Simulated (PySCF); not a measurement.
In(H)(F)2(AsH3) (AsF2H4In), SMILES [AsH3].[F][InH][F] (of its parts, which are bonded in the computed structure), neutral, multiplicity 1.

Coordinates come from a B3LYP-D3(BJ)/def2-SVP optimisation. The structure was generated by enumeration; whether it is a known compound was not checked. The def2 effective core potentials stand for the cores of In; spin–orbit coupling is left out.

Method: TDDFT-PBE/def2-SVPD in PySCF 2.14.0.

Vertical excitations. Gas-phase values at a fixed geometry.

Question: List the lowest excited states. (The exact figures need the calculation; the answer reports its results.)

Answer: 
| state | energy (eV) | λ (nm) | f | main pairs |
|---|---|---|---|---|
| S1 | 5.57 | 222 | 0.121 | HOMO→LUMO 85 % |
| S2 | 5.78 | 215 | 0.023 | HOMO−1→LUMO 68 %, HOMO−2→LUMO 23 % |
| S3 | 5.81 | 213 | 0.017 | HOMO−2→LUMO 69 %, HOMO−1→LUMO 19 % |
| S4 | 5.88 | 211 | 0.002 | HOMO−3→LUMO 94 % |
| S5 | 6.00 | 207 | 0.109 | HOMO→LUMO+1 83 % |
| S6 | 6.21 | 200 | 0.009 | HOMO−1→LUMO+1 93 % |
| S7 | 6.29 | 197 | 0.001 | HOMO−2→LUMO+1 93 % |
| S8 | 6.35 | 195 | 0.008 | HOMO→LUMO+2 80 % |
| S9 | 6.45 | 192 | 0.001 | HOMO−3→LUMO+1 88 % |
| S10 | 6.57 | 189 | 0.006 | HOMO−1→LUMO+2 75 % |
| T1 | 4.97 | 250 | 0 | HOMO→LUMO 94 % |
| T2 | 5.30 | 234 | 0 | HOMO−1→LUMO 91 % |
| T3 | 5.49 | 226 | 0 | HOMO−2→LUMO 98 % |
| T4 | 5.64 | 220 | 0 | HOMO−3→LUMO 93 % |
Triplets are in the Tamm–Dancoff approximation, which puts them higher than full response would, so one can lie above its singlet here.
